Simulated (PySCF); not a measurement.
BFH₅NO₂, neutral, multiplicity 1. Atoms are numbered in the order given.

```xyz
10

B     -0.1603     0.0600     0.1108
F      0.1428     1.4244     0.1928
O     -0.0263    -0.6183     1.3480
H      0.3050    -0.0126     2.0204
O     -1.2907    -0.2839    -0.6643
H     -2.0275    -0.4868    -0.0779
N      1.1033    -0.5035    -0.9056
H      1.0561    -1.5228    -0.9519
H      2.0246    -0.2263    -0.5629
H      0.9705    -0.1286    -1.8473
```
Charge 0, spin multiplicity 1.

The structure is a stationary point at B3LYP-D3(BJ)/def2-SVP. The structure was generated by enumeration; whether it is a known compound was not checked. The values are those of a single conformer.

Computed with PBE/def2-TZVP run with PySCF.

ESP charges are fitted to the potential on shells at 1.4 to 2.0 van der Waals radii. Atomic charges (e):

| atom | ESP fit | Löwdin | IAO | meta-Löwdin | Mulliken |
|---|---|---|---|---|---|
| B1 | 0.97 | -1.46 | 0.59 | 0.50 | 0.29 |
| F2 | -0.46 | 0.20 | -0.42 | -0.39 | -0.31 |
| O3 | -0.81 | 0.10 | -0.65 | -0.61 | -0.48 |
| H4 | 0.39 | 0.19 | 0.36 | 0.34 | 0.31 |
| O5 | -0.78 | 0.10 | -0.65 | -0.61 | -0.49 |
| H6 | 0.39 | 0.20 | 0.36 | 0.34 | 0.31 |
| N7 | -0.69 | 0.10 | -0.49 | -0.37 | -0.44 |
| H8 | 0.33 | 0.19 | 0.30 | 0.27 | 0.28 |
| H9 | 0.31 | 0.18 | 0.29 | 0.26 | 0.27 |
| H10 | 0.34 | 0.19 | 0.30 | 0.27 | 0.28 |

Computed Mayer and Wiberg (Löwdin basis) orders of the bonds:
| bond | Mayer | Wiberg |
|---|---|---|
| B1–F2 | 1.10 | 1.87 |
| B1–O3 | 1.24 | 1.84 |
| O3–H4 | 0.89 | 0.97 |
| B1–O5 | 1.23 | 1.85 |
| O5–H6 | 0.89 | 0.97 |
| B1–N7 | 0.56 | 0.95 |
| N7–H8 | 0.91 | 0.92 |
| N7–H9 | 0.92 | 0.92 |
| N7–H10 | 0.91 | 0.92 |
